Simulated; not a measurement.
Predict a relaxed structure of trans-[FeF2(en)2]+ (C4H16F2FeN4⁺), charge 1, sextet, at PBE-D4/def2-SVP.


Cartesian coordinates in Å:
```
C 0.1560 -2.9005 0.8983
C -1.0885 -2.7722 0.0257
C -0.3837 2.9359 -0.3207
C 1.0963 2.7614 -0.6465
F 0.5412 -0.3152 -1.7463
F -0.1124 0.2675 1.8313
Fe 0.1473 -0.0165 0.0290
N 1.1775 -1.9317 0.4463
N -1.6056 -1.3879 0.0996
N -1.1134 1.6905 -0.6457
N 1.6384 1.6182 0.1186
H 1.5748 -2.1995 -0.4669
H 1.9494 -1.8692 1.1235
H 0.5253 -3.9482 0.8768
H -0.0903 -2.6542 1.9518
H -0.8319 -2.9748 -1.0350
H -1.8459 -3.5243 0.3345
H -1.9977 -1.1894 1.0331
H -2.3509 -1.2416 -0.5941
H -1.1520 1.5405 -1.6658
H -2.0797 1.7345 -0.2958
H -0.7886 3.8177 -0.8622
H -0.5145 3.1237 0.7654
H 1.2244 2.5289 -1.7239
H 1.6418 3.7072 -0.4407
H 1.7044 1.8339 1.1249
H 2.5782 1.3654 -0.2153
```
Point group C2 (tolerance 0.1 Å). The metal has 6 neighbours: F 1.84 Å, F 1.84 Å, N 2.21 Å, N 2.23 Å, N 2.23 Å, N 2.21 Å. This is one stationary point.

Cost: the PBE-D4/def2-SVP relaxation behind this (27 atoms in its input) took 38 s on one NVIDIA H100 GPU, with 2 threads of AMD EPYC 7R13. The host and GPU were shared, and the program was a development build.
